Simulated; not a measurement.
## Molecular dynamics of F2H5W

input.yaml

```yaml
crystal:
  periodic: [false, false, false]
  atoms:
    - { symbol: W, position_ang: [0.37419, -0.096443, 0.182509] }
    - { symbol: H, position_ang: [-0.851731, 0.083666, 1.739357] }
    - { symbol: F, position_ang: [2.192837, -0.070917, 0.518474] }
    - { symbol: H, position_ang: [-0.392431, 1.357233, -0.172141] }
    - { symbol: H, position_ang: [-1.298507, -0.373442, 0.987107] }
    - { symbol: H, position_ang: [-0.134818, -1.513936, -0.588087] }
    - { symbol: H, position_ang: [0.096576, 0.083519, -1.483371] }
    - { symbol: F, position_ang: [0.143885, 0.53032, 2.256152] }
magnetization:
  spin_polarized: true
  initial_magnetization: 1
basis:
  gaussian: { orbitals: def2-SVP }
hamiltonian:
  xc: b3lyp
  dispersion: d4
md:
  timestep: 0.5
  n_steps: 173
  ensemble: nve
  temperature: 100.0
  initial_velocities: maxwell_boltzmann
  seed: 9060
```

Launched with:

```bash
$ dft run input.yaml --threads 2 --pin off --max-ram 3072MiB --backend cpu --events-out ev --progress --plain --runs-dir out
```

It starts at the highest image of a converged band. Of that band: The profile has 3 maxima (images 1, 4, 6) with wells between them (images 2, 5): this band takes more than one step, which may be the mechanism or a detour left from its start path. A vibrational analysis at the climbing image gives one clearly imaginary mode, 863i cm⁻¹: a first-order saddle point.

Output, in part (step lines, the closing report, with atoms numbered from 0):

```
md step     0: t =     0.00 fs  T =   100.0 K  F+E_penalty+E_count = -7336.32783271 eV  E_kin = 0.077556 eV  conserved = -7336.25027671 eV  (49 SCF iters)
[... lines left out ...]
Total energy: -7336.44793261 eV, -269.6094887005 hartree
Atom 0 at     0.357968    -0.136854     0.045395 Å, force     1.242701     0.599827    -0.093907 eV/Å
Atom 1 at    -0.306218     0.449486     3.555970 Å, force     0.527734     0.314990    -0.314761 eV/Å
Atom 2 at     1.988084     0.014341     0.955825 Å, force    -0.660369    -0.186551    -0.236965 eV/Å
Atom 3 at    -0.627993     1.231512    -0.080543 Å, force    -0.087185     0.109689     0.103474 eV/Å
Atom 4 at    -0.902977    -1.147171     0.536664 Å, force    -0.183924    -0.313560     0.288026 eV/Å
Atom 5 at     0.416006    -1.264840    -1.207898 Å, force    -0.122873    -0.124974     0.073953 eV/Å
Atom 6 at     0.361758     0.482371    -1.524131 Å, force    -0.050287     0.001995     0.077377 eV/Å
Atom 7 at     0.424887     0.830041     3.103301 Å, force    -0.665798    -0.401416     0.102804 eV/Å
Dipole moment:    -0.274138    -0.090718     0.422366 e Å
```

The steps, from the saved trajectory:

```json
{"time (fs)": "0", "T (K)": "100", "potential energy less start (eV)": "0.000", "conserved less start (meV/atom)": "0.00"}
{"time (fs)": "2.5", "T (K)": "95", "potential energy less start (eV)": "0.004", "conserved less start (meV/atom)": "0.01"}
{"time (fs)": "5", "T (K)": "97", "potential energy less start (eV)": "0.002", "conserved less start (meV/atom)": "0.01"}
{"time (fs)": "7.5", "T (K)": "123", "potential energy less start (eV)": "-0.018", "conserved less start (meV/atom)": "0.00"}
{"time (fs)": "10", "T (K)": "159", "potential energy less start (eV)": "-0.046", "conserved less start (meV/atom)": "0.00"}
{"time (fs)": "12.5", "T (K)": "195", "potential energy less start (eV)": "-0.074", "conserved less start (meV/atom)": "0.00"}
{"time (fs)": "15", "T (K)": "247", "potential energy less start (eV)": "-0.114", "conserved less start (meV/atom)": "0.00"}
{"time (fs)": "17.5", "T (K)": "298", "potential energy less start (eV)": "-0.154", "conserved less start (meV/atom)": "0.00"}
{"time (fs)": "20", "T (K)": "359", "potential energy less start (eV)": "-0.201", "conserved less start (meV/atom)": "-0.01"}
{"time (fs)": "22.5", "T (K)": "396", "potential energy less start (eV)": "-0.229", "conserved less start (meV/atom)": "0.00"}
{"time (fs)": "25", "T (K)": "431", "potential energy less start (eV)": "-0.257", "conserved less start (meV/atom)": "-0.01"}
{"time (fs)": "27.5", "T (K)": "466", "potential energy less start (eV)": "-0.283", "conserved less start (meV/atom)": "0.01"}
{"time (fs)": "30", "T (K)": "512", "potential energy less start (eV)": "-0.320", "conserved less start (meV/atom)": "-0.02"}
{"time (fs)": "32.5", "T (K)": "520", "potential energy less start (eV)": "-0.325", "conserved less start (meV/atom)": "0.00"}
{"time (fs)": "35", "T (K)": "533", "potential energy less start (eV)": "-0.336", "conserved less start (meV/atom)": "0.00"}
{"time (fs)": "37.5", "T (K)": "553", "potential energy less start (eV)": "-0.352", "conserved less start (meV/atom)": "-0.02"}
{"time (fs)": "40", "T (K)": "541", "potential energy less start (eV)": "-0.342", "conserved less start (meV/atom)": "0.00"}
{"time (fs)": "42.5", "T (K)": "529", "potential energy less start (eV)": "-0.333", "conserved less start (meV/atom)": "-0.01"}
{"time (fs)": "45", "T (K)": "527", "potential energy less start (eV)": "-0.331", "conserved less start (meV/atom)": "0.00"}
{"time (fs)": "47.5", "T (K)": "530", "potential energy less start (eV)": "-0.333", "conserved less start (meV/atom)": "-0.02"}
{"time (fs)": "50", "T (K)": "501", "potential energy less start (eV)": "-0.311", "conserved less start (meV/atom)": "0.00"}
{"time (fs)": "52.5", "T (K)": "486", "potential energy less start (eV)": "-0.300", "conserved less start (meV/atom)": "0.01"}
{"time (fs)": "55", "T (K)": "485", "potential energy less start (eV)": "-0.299", "conserved less start (meV/atom)": "-0.03"}
{"time (fs)": "57.5", "T (K)": "444", "potential energy less start (eV)": "-0.267", "conserved less start (meV/atom)": "0.01"}
{"time (fs)": "60", "T (K)": "427", "potential energy less start (eV)": "-0.253", "conserved less start (meV/atom)": "0.00"}
{"time (fs)": "62.5", "T (K)": "436", "potential energy less start (eV)": "-0.260", "conserved less start (meV/atom)": "-0.01"}
{"time (fs)": "65", "T (K)": "424", "potential energy less start (eV)": "-0.251", "conserved less start (meV/atom)": "0.00"}
{"time (fs)": "67.5", "T (K)": "415", "potential energy less start (eV)": "-0.245", "conserved less start (meV/atom)": "-0.01"}
{"time (fs)": "70", "T (K)": "416", "potential energy less start (eV)": "-0.245", "conserved less start (meV/atom)": "-0.01"}
{"time (fs)": "72.5", "T (K)": "395", "potential energy less start (eV)": "-0.229", "conserved less start (meV/atom)": "-0.01"}
{"time (fs)": "75", "T (K)": "346", "potential energy less start (eV)": "-0.191", "conserved less start (meV/atom)": "-0.01"}
{"time (fs)": "77.5", "T (K)": "309", "potential energy less start (eV)": "-0.162", "conserved less start (meV/atom)": "0.01"}
{"time (fs)": "80", "T (K)": "299", "potential energy less start (eV)": "-0.155", "conserved less start (meV/atom)": "-0.02"}
{"time (fs)": "82.5", "T (K)": "262", "potential energy less start (eV)": "-0.125", "conserved less start (meV/atom)": "0.00"}
{"time (fs)": "85", "T (K)": "246", "potential energy less start (eV)": "-0.113", "conserved less start (meV/atom)": "0.01"}
```

The run went to its last step. The conserved energy stayed within 0.03 meV per atom of its start (net change -0.0015 meV per atom), so the integration is sound. The kinetic energy rose, since the run started high on the potential surface and went downhill. It ends in pieces (FH + FH4W), so much of that is their flight and rotation, not heat. A run of 0.086 ps of so small a system gives no equilibrium averages.

Between its relaxed ends the band would form H2–F8 and break W1–H2, H2–H5. These pairs go: H2–F8 1.21 → 0.94 Å, W1–H2 1.99 → 3.62 Å, H2–H5 0.99 → 3.47 Å. In the last frame they stand as after the step (other bonds may differ from the relaxed reactants and products). Also parted: W1–F8 2.18 → 3.21 Å. It ends as FH + FH4W. Pairs count as bonded within 1.25 times the sum of covalent radii (0.12 Å more for H–H).

Last frame:

```xyz
8
Properties=species:S:1:pos:R:3
W 0.358 -0.137 0.045
H -0.306 0.450 3.556
F 1.988 0.014 0.956
H -0.628 1.232 -0.081
H -0.903 -1.147 0.537
H 0.416 -1.265 -1.208
H 0.362 0.482 -1.524
F 0.425 0.830 3.103
```

The run took 9.9 min on 2 threads of Arm Neoverse V1, on a shared host, peak memory 0.22 GiB.
